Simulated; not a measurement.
`[SiH3][SiH2]CS` + `[SH][GeH3]` → `[SiH3][SiH2][S][GeH3]` + CH₃SH  (ligand exchange at the Si–C bond)

Program: an electronic-structure code. Geometries: PBE0-D4/def2-TZVP. ΔE: electronic, gas phase. CCSD(T)/CBS is the MP2 limit (def2-TZVPP, def2-QZVPP) plus CCSD(T) − MP2 in def2-TZVPP, frozen cores. This one scheme is used for every species. For Ge outer-core shells are correlated without core-valence functions, which leaves a few kJ/mol of doubt a bond. Scalar relativity is left out up to krypton. One conformer a species, not always the lowest.

Task: Is it downhill or uphill in electronic energy at CCSD(T)/CBS, and by how much? (Estimate.)

Result: The calculation gave: Downhill: ΔE = -70.7 kJ/mol.

Task: What do these levels give: HF/def2-TZVPP, CCSD/def2-TZVPP, MP2/def2-QZVPP, SCS-MP2/def2-QZVPP, HF/CBS(def2), CCSD/CBS(def2)? (Estimate.)

Result: The calculation gave: HF/def2-TZVPP -69.6, CCSD/def2-TZVPP -66.2, MP2/def2-QZVPP -73.5, SCS-MP2/def2-QZVPP -71.3, HF/CBS(def2) -69.2, CCSD/CBS(def2) -70.0 kJ/mol.

Largest T1 diagnostic among the species: 0.012.

The D4 term adds −5.1 kJ/mol with B3LYP and −2.9 kJ/mol with PBE0; it sums over pairs of atoms, weighted by their polarisabilities, and B3LYP, whose exchange is more repulsive, gets the larger term.

B3LYP here is the variant with VWN-RPA as its local correlation; programs differ in this.

Wall-clock times of runs on species here (6 to 12 atoms): PBE0-D4/def2-TZVPP single point (4 runs), 0.35 to 5.5 s each; CCSD(T)/def2-TZVPP single point (4 runs), 1.4 s to 5 min each. They ran on 2 to 4 threads of various Arm Neoverse and Intel Xeon processors (where recorded). Some hosts were shared, so the times are rough. The program was a development build.
